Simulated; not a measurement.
System: C₄H₅N, charge 0, singlet. C4H5N (SMILES C1(C#N)CC1).
B3LYP-D3(BJ)/def2-TZVP minimum from the program:
```xyz
10

N      2.2268    -0.3134    -0.1164
C      1.1278    -0.1654     0.1937
C     -0.2436     0.0196     0.5676
C     -1.3351    -0.5560    -0.3127
C     -1.1252     0.9212    -0.2737
H     -0.4149     0.0158     1.6357
H     -1.0197    -1.0929    -1.1956
H     -2.1933    -0.9734     0.1946
H     -0.6663     1.3939    -1.1299
H     -1.8370     1.5341     0.2608
```
Charge 0, spin multiplicity 1.

Quantity: atomisation energy (electronic, to ground-state atoms), in kcal/mol. Radicals and triplets start from unrestricted determinants; spin-orbit coupling is neglected. CBS(X,Y): correlation extrapolated as X^-3, Hartree-Fock from the larger set. A bracket is a step between two methods taken in the basis named. Functionals run without relativity, which enters their misses. 'core' is core correlation in cc-pwCVTZ, 'X2C' scalar relativity in cc-pVTZ-DK, both at CCSD(T). Where a partner has so few electrons that a lower coupled-cluster level is exact, that level stands in.

CCSD(T)/CBS(cc-pVTZ,cc-pVQZ) + [CCSDT(Q) - CCSD(T)]/cc-pVDZ + core + X2C gives 1053.8 kcal/mol.

Problem. How far off this value is PBE/def2-TZVPD, in which direction, and which of these levels come nearer: B3LYP/def2-TZVPD, PBE0/def2-TZVPD, wB97M-V/def2-TZVPD, CCSD(T)/CBS(cc-pVTZ,cc-pVQZ) + core + X2C?

Solution. PBE gives 1086.4 kcal/mol, 32.6 kcal/mol above it. Differences of the others: B3LYP/def2-TZVPD -7.0; PBE0/def2-TZVPD 7.8; wB97M-V/def2-TZVPD 1.8; CCSD(T)/CBS(cc-pVTZ,cc-pVQZ) + core + X2C -0.9 kcal/mol. Nearer than PBE: B3LYP/def2-TZVPD, PBE0/def2-TZVPD, wB97M-V/def2-TZVPD, CCSD(T)/CBS(cc-pVTZ,cc-pVQZ) + core + X2C.
